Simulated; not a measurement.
`OC[SiH2]F` + `NBO` → `NBO[SiH2]F` + CH₃OH  (ligand exchange at the Si–C bond)

Computed with an electronic-structure code on PBE0-D4/def2-TZVP structures; ΔE is electronic, products minus reactants. CBS: MP2 limit from def2 TZ/QZ plus the TZ coupled-cluster correction, frozen cores. This one scheme is used for every species. Functionals use def2-TZVPP. B3LYP here is the variant with VWN-RPA as its local correlation; programs differ in this. One conformer a species, not always the lowest.

(1) Is it downhill or uphill in electronic energy at CCSD(T)/CBS, and by how much? (An estimate is asked.)

(2) What do these levels give: PBE-D4, PBE0-D4, ωB97M-V, B2PLYP, PBE, r2SCAN, B3LYP, MP2/def2-TZVPP, CCSD/def2-TZVPP, CCSD(T)/def2-TZVPP, HF/def2-QZVPP, MP2/CBS(def2)? (Estimate.)

Largest T1 diagnostic among the species: 0.012.

Answers

(1) Computed: Downhill: ΔE = -129.5 kJ/mol.

(2) Computed: PBE-D4 -111.0, PBE0-D4 -118.7, ωB97M-V -124.6, B2PLYP -131.2, PBE -111.0, r2SCAN -124.6, B3LYP -128.1, MP2/def2-TZVPP -132.4, CCSD/def2-TZVPP -132.5, CCSD(T)/def2-TZVPP -130.0, HF/def2-QZVPP -151.4, MP2/CBS(def2) -131.9 kJ/mol.

In def2-TZVPP, CCSD(T) changes the Hartree–Fock value by +19.5 kJ/mol (the triples alone add +2.5 kJ/mol) and MP2 changes it by +17.1 kJ/mol. From PBE to PBE0 (25 % exact exchange), in def2-TZVPP and without D4, ΔE moves by −7.6 kJ/mol.

Wall-clock times of runs on species here (6 to 10 atoms): PBE-D4/def2-TZVPP single point (4 runs), 1.4 to 2.9 s each on 2 to 4 threads; PBE0-D4/def2-TZVP vibrational analysis (3 runs), 29 s to 2.2 min each on 2 threads. The processor was Arm Neoverse V1 (where recorded). Some hosts were shared, so the times are rough. The program was a development build.
